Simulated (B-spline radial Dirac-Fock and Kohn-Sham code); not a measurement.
# Auger decay of the M5 hole in Ra⁵⁺

System: the Ra⁵⁺ ion in the configuration 1s2 2s2 2p6 3s2 3p6 3d10 4s2 4p6 4d10 4f14 5s2 5p6 5d10 6s2 6p3.

The run's input, task.json:

```json
{"items": [{
  "Z": 88,
  "q": 5,
  "cfg": [[1, 0, 2], [2, 0, 2], [2, 1, 6], [3, 0, 2], [3, 1, 6], [3, 2, 10], [4, 0, 2], [4, 1, 6], [4, 2, 10], [4, 3, 14], [5, 0, 2], [5, 1, 6], [5, 2, 10], [6, 0, 2], [6, 1, 3]],
  "A": 226,
  "rrms": 5.7211,
  "do": ["binding", "quiet", "decay"],
  "holes": ["K", "L1", "L2", "L3", "M1", "M2", "M3", "M4", "M5", "N1", "N2", "N3", "N4", "N5", "N6", "N7"]
}]}
```

Run with: `python xray_run.py task.json out`

Method: independent-particle radiative and Coulomb Auger rates from relativistic LDA hole-state orbitals, with Dirac-Fock energies. Computed with a radial B-spline solver. Kinetic energies are configuration averages from the vacuum level; the two-hole energies are estimated from single-hole states.

```tsv
transition	kinetic energy (eV)	width (meV)	share (%)
M5-N1N5	1183.6	107	3.4
M5-N2N5	1333.5	109	3.5
M5-N1N7	1511.1	53.9	1.7
M5-N3N5	1517.1	161	5.1
M5-N2N7	1661.8	31.2	1.0
M5-N4N5	1757.2	230	7.3
M5-N5N5	1791.4	255	8.1
M5-N4N7	2086.0	134	4.3
M5-N5N6	2111.7	209	6.6
M5-N5N7	2122.0	337	10.7
M5-N5O3	2254.1	35.0	1.1
M5-N5O4	2344.2	38.8	1.2
M5-N5O5	2350.5	73.6	2.3
M5-N6N7	2440.0	573	18.2
M5-N7N7	2448.9	392	12.4
M5-N7O5	2679.5	45.3	1.4
```

The listed channels hold 88 % of the non-radiative rate. Summed by principal shells, of 3.15 eV in all: MNN 86.1 %, MNO 12.6 %, MOO 0.7 %, MNP 0.5 %.
